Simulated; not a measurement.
Sn, configuration [Kr] 4d10 5s2 5p2 (the NIST ground configuration).

Method: scalar-relativistic Kohn-Sham, PBE, spin-polarised, spherical densities, finite nucleus; open shells are filled with parallel spins first (spin-orbit coupling, left out, can overturn this in heavy ions); Fermi nuclear charge, rms radius 4.6519 fm; computed with a radial shooting solver on a logarithmic mesh with Libxc functionals.

Energy parts (eV):
part                       energy
total                 -168086.491
kinetic                175485.521
electron-nucleus      -406462.338
Hartree                 67374.522
exchange-correlation    -4484.197

Orbitals (lengths in bohr, moments of r in powers of bohr; r(max) is where P^2 peaks):
| orbital | occ. | eigenvalue (eV) | <r> | <r^4> | r(max) |
|---|---|---|---|---|---|
| 1s up | 1 | -29012.26 | 0.02906 | 3.406e-06 | 0.01878 |
| 1s down | 1 | -29012.23 | 0.02906 | 3.406e-06 | 0.01878 |
| 2s up | 1 | -4379.724 | 0.1255 | 0.0005925 | 0.1061 |
| 2s down | 1 | -4379.717 | 0.1255 | 0.0005925 | 0.1061 |
| 2p up | 3 | -3931.799 | 0.1096 | 0.0004262 | 0.08494 |
| 2p down | 3 | -3931.778 | 0.1096 | 0.0004262 | 0.08495 |
| 3s up | 1 | -845.0487 | 0.3394 | 0.02645 | 0.3076 |
| 3s down | 1 | -845.0243 | 0.3394 | 0.02645 | 0.3076 |
| 3p up | 3 | -698.6549 | 0.3377 | 0.02800 | 0.3009 |
| 3p down | 3 | -698.6269 | 0.3377 | 0.02800 | 0.3010 |
| 3d up | 5 | -473.2662 | 0.3146 | 0.02549 | 0.2511 |
| 3d down | 5 | -473.2413 | 0.3146 | 0.02549 | 0.2511 |
| 4s up | 1 | -133.7839 | 0.8186 | 0.8574 | 0.7456 |
| 4s down | 1 | -133.7268 | 0.8186 | 0.8562 | 0.7457 |
| 4p up | 3 | -89.5653 | 0.8861 | 1.253 | 0.7884 |
| 4p down | 3 | -89.5025 | 0.8856 | 1.247 | 0.7885 |
| 4d up | 5 | -25.7549 | 1.103 | 3.959 | 0.8870 |
| 4d down | 5 | -25.5884 | 1.096 | 3.786 | 0.8866 |
| 5s up | 1 | -10.9704 | 2.407 | 70.24 | 2.030 |
| 5s down | 1 | -9.7772 | 2.385 | 69.06 | 1.998 |
| 5p up | 2 | -4.1570 | 3.205 | 254.8 | 2.571 |
| 5p down | 0 | -2.8608 | 3.268 | 292.6 | 2.546 |

The highest occupied level is 5p up at -4.157 eV. Spin moment in Bohr magnetons: 2. Summed over all electrons, <r^2> = 60.73 bohr^2, which gives a Langevin (diamagnetic) susceptibility term of -48.1 x 10^-6 cm^3/mol. The electron density at the nucleus is 1.966e+05 e/bohr^3 (large components only). The spin density at the nucleus is -1.824 e/bohr^3 (1s -0.127, 2s 0.049, 3s 0.021, 4s 0.076, 5s -1.842). For comparison, the ionisation energy in NIST's Atomic Spectra Database is 7.344 eV (measured). In exact Kohn-Sham theory the highest level is minus the ionisation energy, but local and semilocal functionals leave it too shallow, through self-interaction and a potential that decays too fast; potentials with the right tail come closer.

Run time: the calculation behind this took 0.31 s of wall time on one thread (processor not recorded).
